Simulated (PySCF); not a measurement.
Spin-rotation constants: `C=C[C@H]1C(=O)OC=C1C#N`, C7H5NO2

Molfile (atoms numbered from 1):
```
C7H5NO2
     RDKit          3D

 15 15  0  0  0  0  0  0  0  0999 V2000
    1.8125    1.0261   -0.0812 C   0  0  0  0  0  0  0  0  0  0  0  0
    1.3286   -0.0373   -0.6919 C   0  0  0  0  0  0  0  0  0  0  0  0
   -0.1081   -0.4919   -0.6437 C   0  0  1  0  0  0  0  0  0  0  0  0
   -0.1883   -1.8296    0.0952 C   0  0  0  0  0  0  0  0  0  0  0  0
    0.3691   -2.8505   -0.1568 O   0  0  0  0  0  0  0  0  0  0  0  0
   -1.0270   -1.6811    1.1642 O   0  0  0  0  0  0  0  0  0  0  0  0
   -1.5137   -0.4132    1.1772 C   0  0  0  0  0  0  0  0  0  0  0  0
   -1.0505    0.3468    0.1745 C   0  0  0  0  0  0  0  0  0  0  0  0
   -1.3670    1.6842   -0.0959 C   0  0  0  0  0  0  0  0  0  0  0  0
   -1.6132    2.7782   -0.3351 N   0  0  0  0  0  0  0  0  0  0  0  0
    1.2018    1.6962    0.5008 H   0  0  0  0  0  0  0  0  0  0  0  0
    2.8547    1.2809   -0.1586 H   0  0  0  0  0  0  0  0  0  0  0  0
    1.9644   -0.6958   -1.2665 H   0  0  0  0  0  0  0  0  0  0  0  0
   -0.4648   -0.6270   -1.6718 H   0  0  0  0  0  0  0  0  0  0  0  0
   -2.2029   -0.1781    1.9677 H   0  0  0  0  0  0  0  0  0  0  0  0
  1  2  2  0
  2  3  1  0
  3  4  1  0
  4  5  2  0
  4  6  1  0
  6  7  1  0
  7  8  2  0
  8  9  1  0
  9 10  3  0
  8  3  1  0
  1 11  1  0
  1 12  1  0
  2 13  1  0
  3 14  1  6
  7 15  1  0
M  END
```

Computed, not measured: GIAO KT3/pcSseg-1 magnetisability, rotational g tensor and spin-rotation constants, non-relativistic, gas phase (PySCF 2.14.0). Geometry: GFN2-xTB.

Problem. Give the nuclear spin-rotation constants along the inertial axes (H = +C I·J) beside the isotropic shieldings.

Solution. Rotational constants 2.2138, 1.1875, 0.8612 GHz. A star marks the isotopologue with that one atom substituted, in its own axes.
```tsv
atom	isotope	Caa (kHz)	Cbb (kHz)	Ccc (kHz)	mean (kHz)	σ (ppm)
N10	14N	0.128	0.251	0.188	0.189	-41.6
H11	1H	-0.042	-0.030	-0.069	-0.047	26.2
H12	1H	-0.247	0.092	-0.079	-0.078	26.3
H13	1H	-0.052	-0.006	-0.076	-0.045	25.7
H14	1H	-0.245	-0.128	0.046	-0.109	27.7
H15	1H	-0.171	0.041	-0.057	-0.062	24.3
C1	13C*	0.549	0.497	0.179	0.408	70.1
C2	13C*	0.589	0.524	0.197	0.436	57.1
C3	13C*	0.419	0.246	0.165	0.277	133.1
C4	13C*	0.650	0.521	0.312	0.494	20.4
O5	17O*	-1.176	-0.511	-0.182	-0.623	-80.7
O6	17O*	-0.922	-0.290	-0.164	-0.459	49.8
C7	13C*	1.000	0.395	0.217	0.538	33.3
C8	13C*	0.826	0.269	0.152	0.416	92.1
C9	13C*	0.034	0.491	0.351	0.292	78.2
```
For the geometry as given, no vibrational averaging.

The PySCF run behind this (15 atoms in its input) took 52 s of wall time on one thread of Arm Neoverse V1, with a peak memory of 0.69 GiB. The host was shared with other jobs.
